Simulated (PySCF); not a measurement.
Isomers of C9H11P, one GFN2-xTB conformer each. Single-point energies are computed at PBE0/pcSseg-1 (PySCF, gas phase, no added dispersion term), electronic only.

**Question.** Rank them by PBE0/pcSseg-1 energy, lowest first (kcal/mol).
A. `[CH2:1]=[CH:2][PH:3][c:4]1[cH:5][cH:6][cH:7][c:8]([CH3:9])[cH:10]1` with C1–C2–P3–C4 120°, C2–P3–C4–C5 -99°
B. `[cH:1]1[cH:2][cH:3][c:4]([CH:5]2[CH2:6][PH:7][CH2:8]2)[cH:9][cH:10]1` with C3–C4–C5–C6 -124°, C4–C5–C6–P7 -142°, C5–C6–P7–C8 16°, C6–P7–C8–C5 -16°, C4–C5–C8–P7 142°
C. `[CH3:1][c:2]1[cH:3][p:4][cH:5][cH:6][c:7]1[CH:8]1[CH2:9][CH2:10]1` with C6–C7–C8–C9 -32°
D. `[CH3:1][c:2]1[cH:3][cH:4][cH:5][c:6]([CH:7]2[CH2:8][CH2:9]2)[p:10]1` with C5–C6–C7–C8 -145°
E. `[CH3:1][c:2]1[cH:3][c:4]([CH:5]2[CH2:6][CH2:7]2)[cH:8][cH:9][p:10]1` with C3–C4–C5–C6 -144°
F. `CC=P12C=CC(C=C1)C=C2`
G. `[CH3:1][c:2]1[cH:3][cH:4][p:5][c:6]([CH:7]2[CH2:8][CH2:9]2)[cH:10]1` with P5–C6–C7–C8 35°

**Answer.** B (0.0), A (6.9), G (8.0), E (8.1), C (8.7), D (8.7), F (78.0).

As drawn, the lowest has an aromatic ring and a four-membered ring, which the highest lacks; the highest has a C=C bond outside aromatic rings, which the lowest lacks. Neighbours under 2.5 kcal/mol apart (C=CPc1cccc(C)c1 and Cc1ccpc(C2CC2)c1; Cc1ccpc(C2CC2)c1 and Cc1cc(C2CC2)ccp1; Cc1cc(C2CC2)ccp1 and Cc1cpccc1C1CC1; Cc1cpccc1C1CC1 and Cc1cccc(C2CC2)p1) can change places with a better method, another conformer or zero-point energy. GFN2-xTB itself gives, in the same order: 0.0, 14.8, 9.1, 11.0, 11.5, 10.3, 67.0. Both levels put the same isomer lowest; measured from each level's own lowest isomer, the values differ by up to 11.0 kcal/mol (CC=P12C=CC(C=C1)C=C2: 67.0 against 78.0).

**Question.** Which frontier levels, dipoles and rotational constants go with these structures?

**Answer.** 
```csv
SMILES,"HOMO (eV, PBE0/pcSseg-1)",LUMO (eV),dipole (D),"A, B, C (MHz)"
c1ccc(C2CPC2)cc1,-6.80,-0.42,1.31,"3500, 598.6, 561.0"
C=CPc1cccc(C)c1,-6.60,-0.49,1.36,"2153, 667.7, 597.3"
Cc1ccpc(C2CC2)c1,-6.53,-1.30,1.92,"2245, 816.8, 630.7"
Cc1cc(C2CC2)ccp1,-6.51,-1.22,2.39,"2465, 718.8, 583.9"
Cc1cpccc1C1CC1,-6.74,-1.31,2.57,"2195, 839.4, 637.5"
Cc1cccc(C2CC2)p1,-6.62,-1.32,1.17,"2281, 846.5, 651.2"
CC=P12C=CC(C=C1)C=C2,-4.96,-0.96,3.20,"2418, 957.1, 936.6"
```

Cost: 7 timed runs behind this (PBE0/pcSseg-1 NMR shielding; inputs of 21 atoms) took 80 s to 2.9 min of wall time each (median 2 min), on one thread of Arm Neoverse N1 (where recorded). Some hosts were shared, so the times are rough.
